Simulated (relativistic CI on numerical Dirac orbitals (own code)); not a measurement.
Cn¹⁸⁺: q coefficients and field-shift factors

Method of calculation: Dirac-Coulomb-Breit CI, separate exchange-only KLI orbitals for each configuration, derivatives by finite differences, unscaled Slater integrals, QED left out (own radial code, finite nucleus).

Configuration list (outside the closed core [Xe] 4f14 5d10 6p6): 5f⁸6s², 5f¹⁰, 5f⁹6s. Levels of other configurations are missing.

With x = (α/α₀)² − 1 an excitation energy changes as ω = ω₀ + qx; K = 2q/ω₀ is the relative enhancement. Terms are leading LS components, so labels can repeat. The field-shift factor is F = δν/δ⟨r²⟩ for the transition from the lowest level.

Lowest level 5f⁸6s² ⁵G6.

```tsv
Level	ω₀ (cm⁻¹)	q (cm⁻¹)	K	F (GHz/fm²)
5f⁸6s² ⁵D4	6630.5	-4299	-1.3	-0.786
5f⁸6s² ³P2	23557.6	545.5	0.0463	4.79
5f⁸6s² ⁷F5	37845.7	48170	2.55	30.6
5f⁸6s² ³P0	42589.0	19130	0.898	16.3
5f⁸6s² ⁷F3	44112.3	46950	2.13	31.2
5f⁸6s² ⁷F6	45070.5	34870	1.55	25.6
5f⁸6s² ⁷F1	53520.2	51340	1.92	34.9
5f⁸6s² ³H4	57716.9	36750	1.27	29
5f⁸6s² ³M10	63344.6	37790	1.19	30.9
5f⁸6s² ³I7	63867.1	36860	1.15	30.5
5f⁸6s² ⁵H5	70489.3	40500	1.15	33.3
5f⁸6s² ³K8	71005.3	38410	1.08	32.6
5f⁸6s² ³G3	74734.1	42260	1.13	35.1
```

At this charge energies of transitions that change n are usually good to better than 1 %, and those within a shell (Δn = 0) to a few per cent. Terms inside the open d or f shell come out 10 to 20 % too wide with unscaled integrals.
